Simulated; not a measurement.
Task: Charge is removed step by step from the 2p level of Hs3+, starting from [Rn] 5f14 6d4 7s1. Code: a radial shooting solver on a logarithmic mesh with Libxc functionals. Model: scalar-relativistic Kohn-Sham, PBE, spin-unpolarised, spherical densities, point nucleus. At the starting occupation the eigenvalue is -26855 eV. Estimate the energy to remove one whole electron from this level, the eigenvalue at the end, and how far E(n) bends from a straight line.

Result: Delta-SCF 26972 eV; final eigenvalue -27262 eV; the deviation from the straight line is -50.894 eV at 0.5 electron removed, the largest on the grid computed. Slater's transition state (half an electron removed) gives 27058 eV. Integrating minus the eigenvalue over the occupation (Janak's theorem) gives 27058 eV. In this scalar-relativistic scheme the density is built from large components alone, so the theorem holds only approximately. The mean slope of the eigenvalue, de/dn, is 407 eV per electron.

Cost: 11 timed runs behind this took 0.34 to 0.4 s of wall time each (median 0.38 s), on one thread (processor not recorded).
